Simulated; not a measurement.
Reactions of FH7OSi3 (`F[SiH2]O[SiH2][SiH3]`).

Computed with an electronic-structure code on PBE0-D4/def2-TZVP structures; ΔE is electronic, products minus reactants. CBS: MP2 limit from def2 TZ/QZ plus the TZ coupled-cluster correction, frozen cores. This one scheme is used for every species. Functionals use def2-TZVPP. B3LYP here is the variant with VWN-RPA as its local correlation; programs differ in this. def2 core potentials past Kr. For Sn outer-core shells are correlated without core-valence functions, which leaves a few kJ/mol of doubt a bond. One conformer a species, not always the lowest. Close contacts that the SMILES don't draw, and that count in the energies: H···Al 2.01 Å in `[AlH2][SiH2][SiH2][SiH3]`.

```tsv
reaction	PBE-D4 (kJ/mol)	r2SCAN-D4 (kJ/mol)	B3LYP-D4 (kJ/mol)	ωB97X-V (kJ/mol)
`F[SiH2]O[SiH2][SiH3]` + `CC(=O)O` → `CC(=O)O[SiH2]F` + `O[SiH2][SiH3]`	32	33	38	34
`F[SiH2]O[SiH2][SiH3]` + `CN(C)N` → `CN(C)N[SiH3]` + `F[SiH2]O[SiH3]`	-17	-29	-36	-34
`F[SiH2]O[SiH2][SiH3]` + `O[SiH2]O` → `O[SiH2]O[SiH2][SiH3]` + `O[SiH2]F`	-1	-1	0	0
`F[SiH2]O[SiH2][SiH3]` + `C#CO` → `C#CO[SiH2]F` + `O[SiH2][SiH3]`	25	25	28	27
`F[SiH2]O[SiH2][SiH3]` + `[OH][Sn][Cl]` → `[SiH3][O][Sn][Cl]` + `F[SiH2]O[SiH3]`	-88	-108	-117	-114
`F[SiH2]O[SiH2][SiH3]` + `[AlH2][SiH3]` → `[AlH2][SiH2][SiH2][SiH3]` + `O[SiH2]F`	36	55	73	69
`F[SiH2]O[SiH2][SiH3]` + `[SH][AlH][SH]` → `[SiH3][S][AlH][SH]` + `F[SiH2]O[SiH3]`	-53	-62	-63	-63
`F[SiH2]O[SiH2][SiH3]` + NH₃ → `N[SiH2]F` + `O[SiH2][SiH3]`	52	58	62	58
`F[SiH2]O[SiH2][SiH3]` + `[AlH3]` → `F[SiH2][AlH2]` + `O[SiH2][SiH3]`	113	135	141	138
`F[SiH2]O[SiH2][SiH3]` + `CO[SiH2]S` → `CO[SiH2]S[SiH3]` + `F[SiH2]O[SiH3]`	-61	-70	-70	-71
```

**Question.** Give the CCSD(T)/CBS values in the same order. (Best estimate.)

**Answer.** The program gave: 33, -36, 0, 26, -118, 66, -68, 61, 141, -75 kJ/mol.

Largest T1 diagnostic: 0.017, for `[OH][Sn][Cl]`.

Wall times of runs on species here (4 to 15 atoms): PBE-D4/def2-TZVPP single point (24 runs), 0.4 to 14 s each on 2 to 4 threads; PBE0-D4/def2-TZVP vibrational analysis (21 runs), 6 s to 4.9 min each on 2 to 4 threads, plus one NVIDIA H100 GPU for one of the runs. They ran on various AMD EPYC, Arm Neoverse and Intel Xeon processors (where recorded). Some hosts and some GPUs were shared with other jobs. The program was a development build.
